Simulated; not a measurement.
Consider the ligand exchange at the Si–O bond: `O[SiH](Br)O[SiH3]` + CH₃NH₂ → `CN[SiH](O)Br` + silanol.

Isolated molecules relaxed with PBE0-D4/def2-TZVP; ΔE leaves out vibrations. CBS: MP2 limit from def2 TZ/QZ plus the TZ coupled-cluster correction, frozen cores. Functionals use def2-TZVPP. For Br outer-core shells are correlated without core-valence functions, which leaves a few kJ/mol of doubt a bond. Scalar relativity is left out up to krypton. One conformer a species, not always the lowest.

`O[SiH](Br)O[SiH3]`:

```xyz
10

O     0.748   -1.097   -2.092
Si    0.016   -1.183   -0.645
Br    1.477   -1.843    0.902
O    -0.585    0.239   -0.169
Si   -0.549    1.410    0.985
H     1.585   -0.636   -2.167
H    -1.053   -2.181   -0.769
H     0.786    2.059    1.004
H    -0.838    0.825    2.317
H    -1.586    2.408    0.633
```

CH₃NH₂:

Cartesian coordinates in Å:
```
C 0.275 0.230 0.441
N -0.365 -0.071 -0.829
H 0.239 -0.575 1.189
H -0.193 1.114 0.881
H 1.324 0.478 0.268
H -1.342 -0.293 -0.692
H 0.061 -0.882 -1.259
```

`CN[SiH](O)Br`:

Cartesian coordinates in Å:
```
C 0.614 -1.399 0.159
N -0.113 -0.443 -0.655
Si -0.333 1.189 -0.244
O -1.102 1.341 1.192
Br 1.561 2.308 0.096
H 1.682 -1.438 -0.083
H 0.526 -1.124 1.212
H 0.197 -2.403 0.046
H -0.107 -0.661 -1.640
H -1.034 1.827 -1.379
H -1.891 0.803 1.296
```

`O[SiH3]`:

Z-matrix (Å, degrees):
```
Si
O 1 1.648
H 1 1.489 2 111.7
H 1 1.489 2 111.7 3 120.9
H 1 1.481 2 105.9 3 -119.6
H 2 0.957 1 117.9 3 -60.5
```

```
         level  ΔE (eV)
       ωB97X-V     0.65
        r2SCAN     0.65
 HF/def2-QZVPP     0.80
MP2/def2-QZVPP     0.64
```

(1) What does CCSD(T)/CBS give? (An estimate is asked.)

Largest T1 diagnostic among the species: 0.011.

Answers

(1) The calculation gave: +0.65 eV. The listed levels differ from it by 0.00, 0.00, 0.15, -0.01 eV.

From PBE to PBE0 (25 % exact exchange), in def2-TZVPP and without D4, ΔE moves by +0.03 eV. In def2-TZVPP, CCSD(T) changes the Hartree–Fock value by −0.13 eV (the triples alone add −0.02 eV) and MP2 changes it by −0.15 eV.

CCSD(T)/CBS has its own doubt, a few kJ/mol and more with outer-core shells, so smaller differences from it don't rank the levels.

Wall times of runs on species here (6 to 11 atoms): PBE0-D4/def2-TZVPP single point (4 runs), 1 to 6.5 s each on 2 to 4 threads; wB97X-V/def2-TZVPP single point (4 runs), 3 to 14 s each on 2 to 4 threads; CCSD(T)/def2-TZVPP single point (4 runs), 3.6 s to 3.7 min each on 2 to 4 threads, plus one NVIDIA H100 GPU for one of the runs; PBE0-D4/def2-TZVP vibrational analysis (3 runs), 22 s to 3 min each on 2 to 4 threads. They ran on AMD EPYC 7B13 or AMD EPYC 7R13 (where recorded). Some hosts and some GPUs were shared, so the times are rough. The program was a development build.
